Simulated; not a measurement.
Values are calculated unless marked as measured or tabulated.
The americium ion Am40+, 55 electrons, occupied as [Kr] 4d10 4f9 (the NIST ground configuration). Code: a radial shooting solver on a logarithmic mesh with Libxc functionals. Model: scalar-relativistic Kohn-Sham, LDA (Slater exchange, VWN5 correlation), spin-polarised, spherical densities, finite nucleus; open shells are filled with parallel spins first (spin-orbit coupling, left out, can overturn this in heavy ions); Fermi nuclear charge, rms radius 5.9048 fm.

Unscreened Slater integrals over Kohn-Sham orbitals (hartree). They are taken over the spin-up orbitals.

integral     value
F0(4f,4f)   2.9869
F2(4f,4f)   1.5853
F4(4f,4f)   1.0353
F6(4f,4f)  0.75772
F0(4f,4d)   2.8593
F2(4f,4d)   1.4263
F4(4f,4d)  0.92642
G1(4f,4d)   1.4856
G3(4f,4d)   1.0174
G5(4f,4d)  0.74518
F0(4f,4p)   2.8809
F2(4f,4p)   1.4575
G2(4f,4p)   1.1756
G4(4f,4p)  0.85723
F0(4d,4d)   2.7923
F2(4d,4d)   1.4239
F4(4d,4d)  0.96668
F0(4d,4p)   2.8089
F2(4d,4p)   1.4405
G1(4d,4p)   1.8037
G3(4d,4p)   1.1496
F0(4p,4p)   2.8326
F2(4p,4p)   1.4754

Derived for the open shells (J is the average intra-shell exchange parameter used in DFT+U). 4f: F4/F2 = 0.653, F6/F2 = 0.478, J = (286 F2 + 195 F4 + 250 F6)/6435 = 0.1313 hartree.

Timing: the calculation behind this took 0.19 s of wall time on one thread (processor not recorded).
